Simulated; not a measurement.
Reactions of C2H10Si2 (`C[SiH](C)[SiH3]`).

Calculated with an electronic-structure code (gas phase, PBE0-D4/def2-TZVP geometries, no zero-point term in ΔE). CCSD(T)/CBS adds triple-zeta CCSD(T) − MP2 to the extrapolated MP2 energy (def2 sets, frozen cores). This one scheme is used for every species. DFT in def2-TZVPP. Elements past krypton have def2 core potentials. For Ge, I outer-core shells are correlated without core-valence functions, which leaves a few kJ/mol of doubt a bond. Scalar relativity is left out up to krypton. One conformer a species, not always the lowest.

```json
{"reaction": "`C[SiH](C)[SiH3]` + H–F → `C[SiH](F)[SiH3]` + CH₄", "CCSD(T)/CBS(def2) (kJ/mol)": "-135"}
{"reaction": "`C[SiH](C)[SiH3]` + `[OH][GeH]([F])[SH]` → `[OH][GeH]([F])[S][SiH3]` + `C[SiH2]C`", "CCSD(T)/CBS(def2) (kJ/mol)": "?"}
{"reaction": "`C[SiH](C)[SiH3]` + CH₃OH → `CO[SiH](C)[SiH3]` + CH₄", "CCSD(T)/CBS(def2) (kJ/mol)": "?"}
{"reaction": "`C[SiH](C)[SiH3]` + dimethylamine → `CN(C)[SiH](C)C` + SiH₄", "CCSD(T)/CBS(def2) (kJ/mol)": "-54"}
{"reaction": "`C[SiH](C)[SiH3]` + HI → `C[SiH](C)I` + SiH₄", "CCSD(T)/CBS(def2) (kJ/mol)": "-105"}
{"reaction": "`C[SiH](C)[SiH3]` + `NC[SiH2]S` → `NC[SiH2]S[SiH3]` + `C[SiH2]C`", "CCSD(T)/CBS(def2) (kJ/mol)": "-64"}
{"reaction": "`C[SiH](C)[SiH3]` + PH₃ → `C[SiH](C)P` + SiH₄", "CCSD(T)/CBS(def2) (kJ/mol)": "-26"}
```

Question: Fill in the missing values. (Best estimate.)

Answer: The calculation gave: `C[SiH](C)[SiH3]` + `[OH][GeH]([F])[SH]` → `[OH][GeH]([F])[S][SiH3]` + `C[SiH2]C`: -64.0 kJ/mol; `C[SiH](C)[SiH3]` + CH₃OH → `CO[SiH](C)[SiH3]` + CH₄: -96.0 kJ/mol.

Largest T1 diagnostic: 0.013, for PH₃.

Wall times of runs on species here (2 to 19 atoms): PBE0-D4/def2-TZVPP single point (18 runs), 0.15 to 11 s each on 2 to 4 threads, plus one NVIDIA H100 GPU for 3 of the runs; PBE0-D4/def2-TZVP vibrational analysis (13 runs), 1.2 s to 2.9 min each on 2 to 4 threads. They ran on various AMD EPYC, Arm Neoverse and Intel Xeon processors (where recorded). Some hosts and some GPUs were shared with other jobs. The program was a development build.
